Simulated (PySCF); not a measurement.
## ³¹P chemical shifts

Computed data (PySCF 2.14.0 with density-fitted response routines): PBE0/pcSseg-1 with gauge-including orbitals, GFN2-xTB geometry. One conformer, non-relativistic Hamiltonian, gas phase, fast rotation and ring inversion assumed for equivalent nuclei.

Shieldings were converted by a linear fit to measured shifts: ³¹P (scatter 18.1 ppm rms vs H3PO4, solution or neat liquid). A few per cent of atoms miss by over 2 rms, more outside the fitted compound classes.

**Question.** Give the ³¹P shifts of `C=CC[P@@](C)(=O)CC(C)=O`, `C=CC1=C[P@@](C)(=S)C=C1[SiH3]`.

**Answer.** 
```json
{"compound": "C=CC[P@@](C)(=O)CC(C)=O", "environment": "phosphorus bonded to 3 C, O", "δ (ppm)": "21.3"}
{"compound": "C=CC1=C[P@@](C)(=S)C=C1[SiH3]", "environment": "phosphorus bonded to 3 C, S, in a 5-membered ring", "δ (ppm)": "40.6"}
```

**Question.** Match the shifts 177.2, 30.9, 13.9, -53.8 ppm to `C=C[P@@]1(=O)CCC[C@@H]1OC`, `C[Si]1(C)CC[PH](=O)CC1`, `Cc1cc(C2CC2)ccp1`, `COCP1CCC(=O)CC1`.

**Answer.** 177.2: Cc1cc(C2CC2)ccp1 (phosphorus bonded to 2 C, in a 6-membered ring); 30.9: C=C[P@@]1(=O)CCC[C@@H]1OC (phosphorus bonded to 3 C, O, in a 5-membered ring); 13.9: C[Si]1(C)CC[PH](=O)CC1 (phosphorus bonded to 2 C, O, H, in a 6-membered ring); -53.8: COCP1CCC(=O)CC1 (phosphorus bonded to 3 C, in a 6-membered ring).

Cost: 6 timed runs behind this (PBE0/pcSseg-1 NMR shielding; inputs of 21 to 24 atoms) needed 54 to 84 s of wall time each (median 60 s), on one thread of various Arm Neoverse and Intel Xeon processors (where recorded). Some hosts were shared, so the times are rough.
